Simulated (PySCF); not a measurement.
Species: C5H11NO.
SMILES with atom numbers: `[CH3:1][N:2]1[CH2:3][CH2:4][O:5][CH2:6][CH2:7]1`

Geometry (PBE0-D3(BJ)/def2-TZVP, Å), atoms numbered from 1 in this order:
```xyz
18
C5H11NO angstrom
C      1.6396    0.6051    1.2011
N      0.3874    0.1289    0.6708
C      0.5659   -1.0400   -0.1652
C     -0.7739   -1.5207   -0.6787
O     -1.4446   -0.5089   -1.3930
C     -1.6313    0.6273   -0.5816
C     -0.3129    1.1609   -0.0653
H      2.3426    0.9283    0.4119
H      2.1215   -0.1859    1.7805
H      1.4620    1.4543    1.8651
H      1.0377   -1.8322    0.4242
H      1.2266   -0.8224   -1.0262
H     -1.3911   -1.8518    0.1701
H     -0.6431   -2.3587   -1.3656
H     -2.1338    1.3758   -1.1968
H     -2.2810    0.3764    0.2703
H     -0.4969    2.0115    0.5982
H      0.2896    1.5253   -0.9194
```

Probes without a nucleus sit at each ring's centroid and 1 Å off its mean plane on both sides; NICS is minus the shielding there, NICSzz its component along the normal. Level: GIAO B97-2/pcSseg-2 (PySCF, non-relativistic, gas phase) on the PBE0-D3(BJ)/def2-TZVP geometry, one conformer.

Ring bond lengths (Å): N2–C3 1.448, C3–C4 1.513, C4–O5 1.408, O5–C6 1.409, C6–C7 1.513, C7–N2 1.448.

What do the NICS probes read (ppm)?

```tsv
ring	type	NICS(0)	NICS(1), two faces	NICS(1)zz, two faces	rms pucker (Å)	centre to ring atoms, mean (Å)
N2–C3–C4–O5–C6–C7	6-membered ring with N and O; formal bonds all single	-3.4	-1.6 / -2.2	1.9 / 1.9	0.23	1.40
```

What do they say, and how far can they be read as aromaticity?

- N2–C3–C4–O5–C6–C7: mean NICS(1)zz 1.9 ppm, near zero. C3, C4, C6, C7 have four or more neighbours; no verdict on aromaticity is drawn.

Give the inner angles of the rings.

- N2–C3–C4–O5–C6–C7: N2 110.0°, C3 110.1°, C4 111.4°, O5 110.5°, C6 111.4°, C7 110.1°; sum 663.5° against 720° for a flat convex ring.

How do the values depend on the level or the medium?

```json
{"level": "B97-2/pcSseg-2, gas", "NICS(0), N2–C3–C4–O5–C6–C7": "-3.4", "mean NICS(1)zz, N2–C3–C4–O5–C6–C7": "1.9"}
{"level": "KT3/pcSseg-2, gas", "NICS(0), N2–C3–C4–O5–C6–C7": "-3.3", "mean NICS(1)zz, N2–C3–C4–O5–C6–C7": "1.9"}
{"level": "PBE0/pcSseg-2, gas", "NICS(0), N2–C3–C4–O5–C6–C7": "-3.4", "mean NICS(1)zz, N2–C3–C4–O5–C6–C7": "1.9"}
{"level": "wB97X-D/pcSseg-2, gas", "NICS(0), N2–C3–C4–O5–C6–C7": "-3.2", "mean NICS(1)zz, N2–C3–C4–O5–C6–C7": "1.9"}
{"level": "WP04/pcSseg-2, IEF-PCM chloroform", "NICS(0), N2–C3–C4–O5–C6–C7": "-3.3", "mean NICS(1)zz, N2–C3–C4–O5–C6–C7": "2.0"}
{"level": "wB97X-D/pcSseg-2, IEF-PCM chloroform", "NICS(0), N2–C3–C4–O5–C6–C7": "-3.2", "mean NICS(1)zz, N2–C3–C4–O5–C6–C7": "1.9"}
```

The geometry is the same throughout; the continuum's cavity takes Bondi-type radii × 1.2.

Wall time of the runs with 18 atoms in the input: KT3/pcSseg-2 NMR shielding, 3.4 min; PBE0/pcSseg-2 NMR shielding, 3.4 min; B97-2/pcSseg-2 NMR shielding, 4.3 min; WP04/pcSseg-2 NMR shielding, 4.3 min; wB97X-D/pcSseg-2 NMR shielding (2 runs), 4.8 to 5.1 min each. They ran on 2 threads of Intel Xeon at 2.5 GHz. This isn't a like-for-like benchmark. The hosts were shared, so the times are rough.
